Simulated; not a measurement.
Ni, configuration [Ar] 3d8 4s2. Calculated with a radial shooting solver on a logarithmic mesh with Libxc functionals: non-relativistic Kohn-Sham, PW91, spin-polarised, spherical densities, point nucleus; open shells are filled with parallel spins first.

Unscreened Slater integrals over Kohn-Sham orbitals (hartree). They are taken over the spin-up orbitals. Empty in this configuration: 4p.

F0(4s,4s): 0.32284
F0(4s,3d): 0.41564
G2(4s,3d): 0.045448
F0(4s,3p): 0.42419
G1(4s,3p): 0.020888
F0(4s,4p): 0.25126
G1(4s,4p): 0.14420
F0(3d,3d): 0.95339
F2(3d,3d): 0.43135
F4(3d,3d): 0.26661
F0(3d,3p): 1.0431
F2(3d,3p): 0.48558
G1(3d,3p): 0.59989
G3(3d,3p): 0.36240
F0(3d,4p): 0.28751
F2(3d,4p): 0.045382
G1(3d,4p): 0.019326
G3(3d,4p): 0.014808
F0(3p,3p): 1.1577
F2(3p,3p): 0.57779
F0(3p,4p): 0.29057
F2(3p,4p): 0.033273
G0(3p,4p): 0.0069234
G2(3p,4p): 0.0077293
F0(4p,4p): 0.21196
F2(4p,4p): 0.10365

Derived for the open shells (J is the average intra-shell exchange parameter used in DFT+U). 3d: Racah B = F2/49 - 5 F4/441 = 0.005780 hartree, C = 35 F4/441 = 0.02116 hartree, C/B = 3.66, F4/F2 = 0.618, J = (F2 + F4)/14 = 0.04985 hartree.

Run time: the calculation behind this took 0.17 s of wall time on one thread (processor not recorded).
